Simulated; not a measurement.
# Telling isomers of C2H3AlF2 apart by their spectra

These gas-phase data were calculated for one isomer of C2H3AlF2 at PBE0-D3(BJ)/pcseg-1 (harmonic, unscaled wavenumbers; equilibrium rotational constants with average atomic masses):

```
rotational constants            : 13.4, 1.79, 1.579 GHz
all wavenumbers above 1500 cm⁻¹ : 3217, 3189, 2002, 1687
```

Candidates:

(1) `F/C=[CH]\[AlH][F]`, a singlet
(2) `C=[CH][Al]([F])[F]`, a singlet

Task: Which structure fits?

Result: Candidate (1). The band at 2002 cm⁻¹ lies where the Al–H stretch is expected; (2) has no mode between 1700 and 2050 cm⁻¹.

The same quantities for all candidates:

```tsv
	rotational constants (GHz)	wavenumbers above 1500 cm⁻¹	E above the lowest, PBE0-D3(BJ)/pcseg-1 (kcal/mol)
(1)	13.4, 1.79, 1.579	3217, 3189, 2002, 1687	51.8
(2)	6.349, 2.725, 1.907	3231, 3169, 3140, 1660	0.0
```

Harmonic stretches to hydrogen usually lie a few per cent above observed fundamentals. Each candidate is one conformer. Programs: an electronic-structure code.

Cost: 4 timed runs behind this (inputs of 8 atoms) took 17 to 83 s of wall time each, on one thread of Intel Xeon 6975P-C (Granite Rapids). The hosts were shared with other jobs. The program was a development build.
